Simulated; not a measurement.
All-electron atom: the neon ion Ne8+ in [He].

Method: scalar-relativistic Kohn-Sham, SCAN, spin-polarised, spherical densities, finite nucleus; meta-GGA in the generalised Kohn-Sham scheme; Fermi nuclear charge, rms radius 3.0055 fm; computed with a radial shooting solver on a logarithmic mesh with Libxc functionals.

Energy parts (eV):
| part | energy |
|---|---|
| total | -2558.757 |
| kinetic | 2564.172 |
| electron-nucleus | -5285.803 |
| Hartree | 328.431 |
| exchange-correlation | -165.556 |

Orbitals (lengths in bohr, moments of r in powers of bohr; <r^-3> diverges for s and p1/2; r(90%) holds 90 % of the orbital's charge):
orbital  occ.  eigenvalue (eV)  r(90%)  <r^-3>
1s          2        -1143.018   0.278       -

The highest occupied level is 1s at -1143.0 eV. The density falls to 0.001 e/bohr^3 at r = 0.70 bohr. Summed over all electrons, <r^2> = 0.06513 bohr^2, which gives a Langevin (diamagnetic) susceptibility term of -0.0516 x 10^-6 cm^3/mol. For comparison, the ionisation energy in NIST's Atomic Spectra Database is 1195.8 eV (theoretical). In exact Kohn-Sham theory the highest level is minus the ionisation energy, but local and semilocal functionals leave it too shallow, through self-interaction and a potential that decays too fast; potentials with the right tail come closer.

The run behind this needed 0.05 s of wall time on one thread (processor not recorded).
